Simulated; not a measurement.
Reactions of AsH7Si2 (`[SiH3][AsH][SiH3]`).

Isolated molecules relaxed with PBE0-D4/def2-TZVP; ΔE leaves out vibrations. CBS: MP2 limit from def2 TZ/QZ plus the TZ coupled-cluster correction, frozen cores. This one scheme is used for every species. For As, Ga outer-core shells are correlated without core-valence functions, which leaves a few kJ/mol of doubt a bond. Scalar relativity is left out up to krypton. One conformer a species, not always the lowest. Close contacts that the SMILES don't draw, and that count in the energies: H···B 1.47 Å in `OCB[SiH2]F`.

```tsv
reaction	CCSD/CBS(def2) (kJ/mol)	CCSD(T)/CBS(def2) (kJ/mol)
`[SiH3][AsH][SiH3]` + `NB(N)O` → `NB(N)O[SiH3]` + `[SiH3][AsH2]`	-60	-57
`[SiH3][AsH][SiH3]` + `OCB[SiH2]F` → `F[SiH2]BC[SiH3]` + `O[AsH][SiH3]`	-46	-42
`[SiH3][AsH][SiH3]` + `OC(F)(F)Cl` → `FC(F)([SiH3])Cl` + `O[AsH][SiH3]`	72	72
`[SiH3][AsH][SiH3]` + `BCO[SiH3]` → `BCO[SiH2][SiH3]` + `[SiH3][AsH2]`	43	43
`[SiH3][AsH][SiH3]` → `[SiH3][AsH2]` + `[SiH2]`	268	274
`[SiH3][AsH][SiH3]` + H₂ → `[SiH3][AsH2]` + SiH₄	13	18
`[SiH3][AsH][SiH3]` + `[OH][Ga]([F])[Cl]` → `[F][Ga]([Cl])[O][SiH3]` + `[SiH3][AsH2]`	-64	-59
`[SiH3][AsH][SiH3]` + `O[SiH](F)F` → `F[SiH](F)O[SiH3]` + `[SiH3][AsH2]`	-70	-65
`[SiH3][AsH][SiH3]` + `CCNC` → `CCN(C)[SiH3]` + `[SiH3][AsH2]`	-4	-3
`[SiH3][AsH][SiH3]` + `CCN` → `CCN[SiH3]` + `[SiH3][AsH2]`	-9	-7
```

Largest T1 diagnostic: 0.014, for `[SiH2]`.

Wall times of runs on species here (2 to 16 atoms): PBE0-D4/def2-TZVP relaxation (22 runs), 0.15 s to 1.7 min each; PBE0-D4/def2-TZVP vibrational analysis (20 runs), 0.15 s to 5 min each. They ran on 2 to 4 threads of various AMD EPYC, Arm Neoverse and Intel Xeon processors (where recorded). Some hosts were shared, so the times are rough. The program was a development build.
